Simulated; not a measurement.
Spin states of [NbF4]+ ([F][Nb+]([F])([F])[F]). Each multiplicity (1, 3) was relaxed separately from this start (or a copy with other small noise):

```xyz
5

Nb    -0.0127    -0.0172    -0.0159
F      1.1438     0.8572    -1.0666
F      0.8172    -1.1214     1.0651
F     -1.0690    -0.9172    -0.9424
F     -0.8793     1.1986     0.9598
```

Charge 1. Energies are electronic, without zero-point terms. Only these multiplicities were tried. The multiplicity alone is fixed; the spatial state is the one that the search reached.

Question: What spin state does PBE0/def2-TZVP with def2 ECPs (unrestricted) prefer here?

Answer: Singlet < triplet. The singlet lies lowest; the triplet follows 116.3 kcal/mol above it.

```tsv
state	ΔE (kcal/mol)	<S²>	point group	bonding	Hessian
singlet	0.0	0.00	Td	same bonds, tetrahedral	minimum
triplet	116.3	2.01	C2v	same Nb–F bonds, four-coordinate with largest angles of 123° and 115°, but F2 and F3 drawn together (59° at Nb) as in a side-on F₂⁻ ligand	minimum
```

- singlet: distances Nb1–F2 1.784 Å, Nb1–F3 1.784 Å, Nb1–F4 1.784 Å, Nb1–F5 1.784 Å; angles at Nb1 109, 109, 109, 109, 109, 109°.
- triplet: distances Nb1–F2 1.967 Å, Nb1–F3 1.967 Å, Nb1–F4 1.792 Å, Nb1–F5 1.792 Å; angles at Nb1 59, 115, 115, 115, 115, 123°.

Spin–orbit coupling is left out, which matters for heavy atoms.
